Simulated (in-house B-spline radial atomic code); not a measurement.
Removal energies of one electron outside the [Ar] 3d10 4s2 4p6 core along the 37-electron series, with the parts due to correlation (partial-wave tail included) and to Breit and QED terms, both contained in the total; recoil is left out. Computed with a B-spline radial code for spherical atoms: frozen-core Dirac-Hartree-Fock with a screened correlation potential.

| ion | Z | removal energy of 4d3/2 (eV) | correlation part of 4d3/2 (eV) | Breit and QED part of 4d3/2 (eV) | removal energy of 4d5/2 (eV) | correlation part of 4d5/2 (eV) | Breit and QED part of 4d5/2 (eV) |
| --- | --- | --- | --- | --- | --- | --- | --- |
| Pb45+ | 82 | 2294.9 | 3.0741 | -1.5705 | 2261.51 | 2.956 | -1.0015 |
| Bi46+ | 83 | 2387.49 | 3.0897 | -1.667 | 2351.88 | 2.9674 | -1.0677 |
| Po47+ | 84 | 2481.92 | 3.105 | -1.7673 | 2443.98 | 2.9784 | -1.1367 |
| At48+ | 85 | ? | ? | ? | ? | ? | ? |
| Rn49+ | 86 | 2676.32 | 3.1347 | -1.9797 | 2633.39 | 2.9991 | -1.2829 |
| Fr50+ | 87 | 2776.3 | 3.1492 | -2.092 | 2730.7 | 3.0088 | -1.3603 |
| Ra51+ | 88 | 2878.15 | 3.1633 | -2.2084 | 2829.74 | 3.0182 | -1.4406 |
| Ac52+ | 89 | 2981.85 | 3.1773 | -2.3289 | 2930.52 | 3.0271 | -1.5238 |
| Th53+ | 90 | 3087.43 | 3.191 | -2.4538 | 3033.04 | 3.0358 | -1.6102 |
| Pa54+ | 91 | ? | ? | ? | ? | ? | ? |
| U55+ | 92 | 3304.21 | 3.2177 | -2.7168 | 3243.3 | 3.0519 | -1.792 |
| Np56+ | 93 | 3415.43 | 3.2307 | -2.855 | 3351.03 | 3.0594 | -1.8876 |
| Pu57+ | 94 | 3528.54 | 3.2436 | -2.9979 | 3460.52 | 3.0666 | -1.9866 |
| Am58+ | 95 | 3643.54 | 3.2561 | -3.1457 | 3571.74 | 3.0734 | -2.0888 |
| Cm59+ | 96 | 3760.45 | 3.2686 | -3.2978 | 3684.71 | 3.0799 | -2.1943 |
| Bk60+ | 97 | 3879.26 | 3.2808 | -3.4552 | 3799.42 | 3.0861 | -2.3032 |
| Cf61+ | 98 | ? | ? | ? | ? | ? | ? |
| Es62+ | 99 | 4122.65 | 3.3048 | -3.7848 | 4034.09 | 3.0974 | -2.5315 |

**Question.** Fill in the row of At48+.

**Answer.** removal energy of 4d3/2 (eV): 2578.2; correlation part of 4d3/2 (eV): 3.12; Breit and QED part of 4d3/2 (eV): -1.8715; removal energy of 4d5/2 (eV): 2537.82; correlation part of 4d5/2 (eV): 2.9889; Breit and QED part of 4d5/2 (eV): -1.2084.

**Question.** Fill in the row of Pa54+.

**Answer.** removal energy of 4d3/2 (eV): 3194.88; correlation part of 4d3/2 (eV): 3.2045; Breit and QED part of 4d3/2 (eV): -2.5832; removal energy of 4d5/2 (eV): 3137.3; correlation part of 4d5/2 (eV): 3.044; Breit and QED part of 4d5/2 (eV): -1.6995.

**Question.** Fill in the row of Cf61+.

**Answer.** removal energy of 4d3/2 (eV): 4000; correlation part of 4d3/2 (eV): 3.2929; Breit and QED part of 4d3/2 (eV): -3.6173; removal energy of 4d5/2 (eV): 3915.88; correlation part of 4d5/2 (eV): 3.0919; Breit and QED part of 4d5/2 (eV): -2.4156.

Run times: 18 timed runs behind this took 45 s to 2.6 min of wall time each (median 1.8 min), on one thread (processor not recorded).
